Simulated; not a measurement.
C$_{2}$H$_{6}$AlF (SMILES [CH3][Al]([CH3])[F]), singlet, at a GFN2-xTB geometry (such geometries of metal compounds can be far from the true shape). Base run: the program with PBE/def2-SV(P).

Here is a job for the program.
Input:
```yaml
crystal:
  periodic: [false, false, false]
  atoms:
    - {symbol: Al, position_ang: [-0.01873622, 0.01128456, -0.01949987]}
    - {symbol: C, position_ang: [1.82868265, -0.13941676, -0.74158589]}
    - {symbol: H, position_ang: [2.23712794, -1.14909666, -0.65766910]}
    - {symbol: H, position_ang: [2.53495403, 0.51967783, -0.23045799]}
    - {symbol: H, position_ang: [1.84292245, 0.13399660, -1.80155726]}
    - {symbol: C, position_ang: [-0.74425394, -0.52313267, 1.75297945]}
    - {symbol: H, position_ang: [-1.55785866, -1.24709688, 1.64474875]}
    - {symbol: H, position_ang: [-1.17283915, 0.33536843, 2.27920618]}
    - {symbol: H, position_ang: [0.00348516, -0.96852525, 2.41114294]}
    - {symbol: F, position_ang: [-1.12786591, 0.68936370, -1.05114186]}
basis:
  gaussian:
    orbitals: def2-SV_P_.json
hamiltonian:
  xc: pbe
```
The basis file holds def2-SV(P) in the JSON format of the Basis Set Exchange.

Variants of this job, named by their change:

```
change                                                           ΔE vs base (eV)  <S^2>
---------------------------------------------------------------  ---------------  -----
base                                                                        0.00  0.000
charge = 1; multiplicity = 2                                                9.72  0.754
charge = 0; multiplicity = 3                                                   ?      ?
charge = 1; multiplicity = 4                                               16.66  3.754
charge = 0; multiplicity = 5                                                   ?      ?
charge = 0; multiplicity = 5; reference = restricted open-shell                ?      ?
charge = -1; multiplicity = 2                                               1.35  0.754
charge = 1; multiplicity = 2; reference = restricted open-shell             9.74  0.750
charge = 2; multiplicity = 1                                               26.90  0.000
reference = unrestricted                                                    0.00  0.000
```

Problem. What belongs in the gaps?

Solution. 
- charge = 0; multiplicity = 3, ΔE vs base (eV): 5.33
- charge = 0; multiplicity = 3, <S^2>: 2.002
- charge = 0; multiplicity = 5, ΔE vs base (eV): 12.18
- charge = 0; multiplicity = 5, <S^2>: 6.004
- charge = 0; multiplicity = 5; reference = restricted open-shell, ΔE vs base (eV): 12.24
- charge = 0; multiplicity = 5; reference = restricted open-shell, <S^2>: 6.000

All states are at the same geometry, so the differences are vertical. Another spin state of an ion may lie lower. Anions depend strongly on diffuse functions, and one that lies above the neutral species isn't bound at this level. A row whose <S^2> is well above S(S+1) is a mixture of spin states.
